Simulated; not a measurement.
The numbers below are computed, except where a source is named.
Am LI, configuration [Kr] 4d9. Level of theory: non-relativistic Kohn-Sham, TPSS, spin-polarised, spherical densities, point nucleus; open shells are filled with parallel spins first (spin-orbit coupling, left out, can overturn this in heavy ions); meta-GGA in the generalised Kohn-Sham scheme; relativity is left out, which matters for an element this heavy (a radial shooting solver on a logarithmic mesh with Libxc functionals).

Radial electron density D(r) = 4 pi r^2 rho(r):

```
   r/bohr * D(r) (the largest magnitude, 178, reaches the edge; | marks zero)
0.0005297 |*
0.0006021 |*
0.0006843 |*
0.0007777 |*
0.0008839 | *
 0.001005 | *
 0.001142 |  *
 0.001298 |  *
 0.001475 |   *
 0.001676 |    *
 0.001905 |     *
 0.002165 |      *
 0.002461 |        *
 0.002797 |          *
 0.003179 |            *
 0.003613 |               *
 0.004107 |                  *
 0.004668 |                     *
 0.005305 |                        *
 0.006029 |                           *
 0.006853 |                              *
 0.007788 |                                 *
 0.008852 |                                   *
  0.01006 |                                    *
  0.01143 |                                     *
    0.013 |                                     *
  0.01477 |                                    *
  0.01679 |                                   *
  0.01908 |                                   *
  0.02169 |                                   *
  0.02465 |                                    *
  0.02801 |                                       *
  0.03184 |                                           *
  0.03618 |                                                *
  0.04113 |                                                    *
  0.04674 |                                                      *
  0.05312 |                                                      *
  0.06038 |                                                   *
  0.06862 |                                                *
  0.07799 |                                              *
  0.08864 |                                              *
   0.1007 |                                                *
   0.1145 |                                                  *
   0.1301 |                                                *
   0.1479 |                                          *
   0.1681 |                                 *
   0.1911 |                         *
   0.2172 |                     *
   0.2468 |                      *
   0.2805 |                        *
   0.3188 |                       *
   0.3624 |                  *
   0.4118 |           *
   0.4681 |     *
    0.532 | *
   0.6046 |*
   0.6872 *
    0.781 *
   0.8877 *
    1.009 *
```

D(r) has 4 maxima, at r = 0.0120, 0.0490, 0.116, 0.290 bohr, and minima at 0.0202, 0.0818, 0.224 bohr, inside which lie 1.90, 11.59, 29.22 electrons.

The calculation behind this took 0.16 s of wall time on one thread (processor not recorded).
